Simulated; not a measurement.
Np+, 92 electrons, occupied as [Rn] 5f3.5 6d1 7s1 7p0.5 (fractional occupations, a model configuration). Method: Dirac Kohn-Sham, PBE, spin-unpolarised, spherical densities, point nucleus; open shells fill j = l - 1/2 first; computed with a radial shooting solver on a logarithmic mesh with Libxc functionals. Some entries of the table are withheld. Estimate them.

orbital,occ.,eigenvalue (hartree),<1/r> (bohr^-1)
1s1/2,2,-4371.256,125.5
2s1/2,2,-819.9822,31.79
2p1/2,2,-790.7103,31.66
2p3/2,4,-642.1648,23.07
3s1/2,2,-207.9922,11.54
3p1/2,2,-194.7405,(1)
3p3/2,4,-160.4134,(2)
3d3/2,4,-139.6235,9.062
3d5/2,6,-132.7062,8.609
4s1/2,2,-53.62230,4.945
4p1/2,2,-47.64245,4.829
4p3/2,4,-38.64373,4.049
4d3/2,4,-29.17966,3.870
4d5/2,6,-27.53145,3.711
4f5/2,6,-15.08956,3.449
4f7/2,8,-14.65600,3.389
5s1/2,2,-12.25826,2.200
5p1/2,2,-9.92141,2.086
5p3/2,4,-7.76311,1.797
5d3/2,4,-4.35138,1.576
5d5/2,6,-4.02984,1.517
6s1/2,2,-2.13973,0.9328
6p1/2,2,-1.45471,0.8277
6p3/2,4,-1.09269,0.7071
5f5/2,3.5,-0.48813,0.9929
5f7/2,0,-0.45108,0.9669
7s1/2,1,-0.37713,0.3491
6d3/2,1,-0.34964,(3)
6d5/2,0,-0.32411,(4)
7p1/2,0.5,-0.24752,(5)
7p3/2,0,-0.20811,(6)

Answer. 
(1) 3p1/2 <1/r> (bohr^-1): 11.43
(2) 3p3/2 <1/r> (bohr^-1): 9.158
(3) 6d3/2 <1/r> (bohr^-1): 0.4711
(4) 6d5/2 <1/r> (bohr^-1): 0.4476
(5) 7p1/2 <1/r> (bohr^-1): 0.2840
(6) 7p3/2 <1/r> (bohr^-1): 0.2496

Timing: the calculation behind this took 0.32 s of wall time on one thread (processor not recorded).
